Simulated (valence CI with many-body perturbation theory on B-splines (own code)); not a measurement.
Values are calculated unless marked as measured or tabulated.
# Energy levels of At XLIV

Level of theory: relativistic CI+MBPT: six valence electrons over a frozen Dirac-Fock core [Kr], a basis of 7 s, 7 p, 8 d, 6 f, 4 g, 1 h functions for each j, with the one-electron correlation potential Σ1, the two-electron term Σ2, the three-electron term Σ3, Breit, model QED; selected CI, second order for the rest, scaled by the run's own slope (own B-spline code, finite nucleus).

The last digits are not significant, and no measured levels were compared; by estimate large intervals hold to a few tenths of a per cent, small ones and those within an open d or f shell to about a per cent. Among the levels kept, up to 710 cm⁻¹ of a level comes from second order outside the variational space, and about a tenth of that is noise between levels of different J, which matters for small intervals. Only levels of the ground parity were solved; by the run's estimate the other parity begins above the list, which can be wrong where configurations are misplaced.

Levels 1 to 34 of 34, with energies above the lowest level, (4d3/2^4 4d5/2^2) J=4. "Leading %" is the weight of the configuration and term that name the level; weights of strongly mixed levels are sums over their largest components and can fall short, and the name can then belong to a minority configuration. In the jj column 3d3/2^4 stands for four electrons in 3d with j = 3/2.

```tsv
No.	Configuration	Term	J	E (cm⁻¹)	Leading %	Second component	Leading jj
1	4d6	3F	4	0	41	29 % 4d6 5D	4d3/2^4 4d5/2^2 (98 %)
2	4d6	3P	2	27505	38	22 % 4d6 3D	4d3/2^4 4d5/2^2 (97 %)
3	4d6	3P	0	96542	55	30 % 4d6 1S	4d3/2^4 4d5/2^2 (94 %)
4	4d6	5D	3	269250	60	25 % 4d6 3F	4d3/2^3 4d5/2^3 (98 %)
5	4d6	5D	4	275060	45	23 % 4d6 3H	4d3/2^3 4d5/2^3 (97 %)
6	4d6	5D	1	287320	45	31 % 4d6 3P	4d3/2^3 4d5/2^3 (98 %)
7	4d6	3G	5	306740	61	38 % 4d6 3H	4d3/2^3 4d5/2^3 (99 %)
8	4d6	3H	6	309440	65	34 % 4d6 1I	4d3/2^3 4d5/2^3 (99 %)
9	4d6	3F	2	330040	47	23 % 4d6 3P	4d3/2^3 4d5/2^3 (97 %)
10	4d6	3D	3	336440	32	26 % 4d6 3G	4d3/2^3 4d5/2^3 (98 %)
11	4d6	3P	0	365800	62	31 % 4d6 1S	4d3/2^3 4d5/2^3 (93 %)
12	4d6	3P	1	384800	68	26 % 4d6 3D	4d3/2^3 4d5/2^3 (98 %)
13	4d6	1G	4	388580	45	24 % 4d6 3G	4d3/2^3 4d5/2^3 (97 %)
14	4d6	3D	2	389160	30	22 % 4d6 3P	4d3/2^3 4d5/2^3 (94 %)
15	4d6	3F	3	393900	57	37 % 4d6 1F	4d3/2^3 4d5/2^3 (99 %)
16	4d6	5D	2	561650	64	24 % 4d6 3P	4d3/2^2 4d5/2^4 (97 %)
17	4d6	5D	0	572760	64	34 % 4d6 1S	4d3/2^2 4d5/2^4 (97 %)
18	4d6	3H	4	586870	42	36 % 4d6 3F	4d3/2^2 4d5/2^4 (98 %)
19	4d6	5D	3	595720	32	21 % 4d6 3D	4d3/2^2 4d5/2^4 (96 %)
20	4d6	3H	5	604180	61	38 % 4d6 3G	4d3/2^2 4d5/2^4 (99 %)
21	4d6	1I	6	619310	65	34 % 4d6 3H	4d3/2^2 4d5/2^4 (99 %)
22	4d6	3F	3	626260	42	38 % 4d6 3G	4d3/2^2 4d5/2^4 (98 %)
23	4d6	3D	1	631060	50	40 % 4d6 3P	4d3/2^2 4d5/2^4 (97 %)
24	4d6	1G	4	643910	49	34 % 4d6 3G	4d3/2^2 4d5/2^4 (98 %)
25	4d6	3F	2	646380	35	31 % 4d6 3P	4d3/2^2 4d5/2^4 (97 %)
26	4d6	3F	2	689770	65	20 % 4d6 3P	4d3/2^2 4d5/2^4 (98 %)
27	4d6	3F	4	706880	61	33 % 4d6 1G	4d3/2^2 4d5/2^4 (98 %)
28	4d6	1D	2	768060	76	10 % 4d6 3P	4d3/2^2 4d5/2^4 (97 %)
29	4d6	1S	0	832910	78	19 % 4d6 3P	4d3/2^2 4d5/2^4 (95 %)
30	4d6	3P	1	881310	60	40 % 4d6 5D	4d3/2 4d5/2^5 (98 %)
31	4d6	1G	4	930370	36	23 % 4d6 3F	4d3/2 4d5/2^5 (98 %)
32	4d6	3P	2	948670	30	26 % 4d6 1D	4d3/2 4d5/2^5 (97 %)
33	4d6	3F	3	956410	37	24 % 4d6 1F	4d3/2 4d5/2^5 (98 %)
34	4d6	3P	0	1226000	61	25 % 4d6 1S	4d5/2^6 (97 %)
```

The ionisation energy to 4d5 2D_5/2 of the next ion comes out as 2204.6 eV (NIST: 2203 ± 4 eV (theoretical)). All 34 levels together are meant to be complete up to 1274200 cm⁻¹.

Cost: the calculation behind this took 17 min of wall time on one thread of Intel Xeon at 2.3 GHz. The host was shared with other jobs.
